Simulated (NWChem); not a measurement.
```tsv
	SMILES	formula	geometry optimised at
A	C#Cc1cncs1	C5H3NS	PBE0/def2-SVP
B	n1ccsc1C#C	C5H3NS	PBE0/def2-SVP
C	C[SiH2]F	CH5FSi	PBE0/def2-SVP
D	C(C)F	C2H5F	PBE0/def2-SVP
```

### Question
Rank by solvation free energy in water, lowest first, as NWChem gives it at PBE0/def2-SVP with SMD on gas-phase geometries.

### Answer
B (-3.9 kcal/mol), A (-3.3 kcal/mol), D (-0.1 kcal/mol), C (0.8 kcal/mol)
